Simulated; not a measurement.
Start from `[OH][GeH]([OH])[F]` and change one atom or group to get `N[CH2][GeH]([OH])[F]`.

PBE0-D4/def2-TZVP geometries, multiplicity 1. Each molecule was computed in one conformer, which needn't be the lowest.

Scalar relativity is left out up to krypton.

```tsv
property	`[OH][GeH]([OH])[F]`
LUMO energy (B3LYP/def2-TZVPP) / eV	-0.32
HOMO–LUMO gap (PBE0/def2-TZVPP) / eV	9.50
HOMO–LUMO gap (ωB97M-V/def2-TZVPP) / eV	13.65
HOMO–LUMO gap (B3LYP/def2-TZVPP) / eV	8.82
HOMO–LUMO gap (PBE/def2-TZVPP) / eV	6.75
LUMO energy (PBE0/def2-TZVPP) / eV	0.09
```

(1) What does the change do to each property? (Estimate.)

Results:

(1) Computed: 
| property | `N[CH2][GeH]([OH])[F]` | shift |
| --- | --- | --- |
| LUMO energy (B3LYP/def2-TZVPP) / eV | 0.10 | 0.42 |
| HOMO–LUMO gap (PBE0/def2-TZVPP) / eV | 7.66 | -1.84 |
| HOMO–LUMO gap (ωB97M-V/def2-TZVPP) / eV | 11.58 | -2.07 |
| HOMO–LUMO gap (B3LYP/def2-TZVPP) / eV | 7.10 | -1.72 |
| HOMO–LUMO gap (PBE/def2-TZVPP) / eV | 5.31 | -1.44 |
| LUMO energy (PBE0/def2-TZVPP) / eV | 0.43 | 0.34 |

With PBE0 the HOMO rises by 2.18 eV and the LUMO rises by 0.34 eV, so the gap narrows by about 1.84 eV. PBE moves the HOMO by 1.92 eV and ωB97M-V by 2.23 eV.

B3LYP here is the variant with VWN-RPA as its local correlation; programs differ in this.

Positive LUMOs are unbound, so they and the gaps depend on the basis.

Wall times of runs on species here (7 to 11 atoms): PBE0-D4/def2-TZVPP single point (2 runs), 2.1 to 3.4 s each on 2 to 4 threads; B97M-V/def2-TZVPP single point, 4.9 s on 2 threads; PBE0-D4/def2-TZVP vibrational analysis, 80 s on 2 threads; wB97M-V/def2-TZVPP single point (2 runs), 13 s to 2.9 min each on 2 to 4 threads. The processor was Arm Neoverse V1 (where recorded). Some hosts were shared, so the times are rough. The program was a development build.
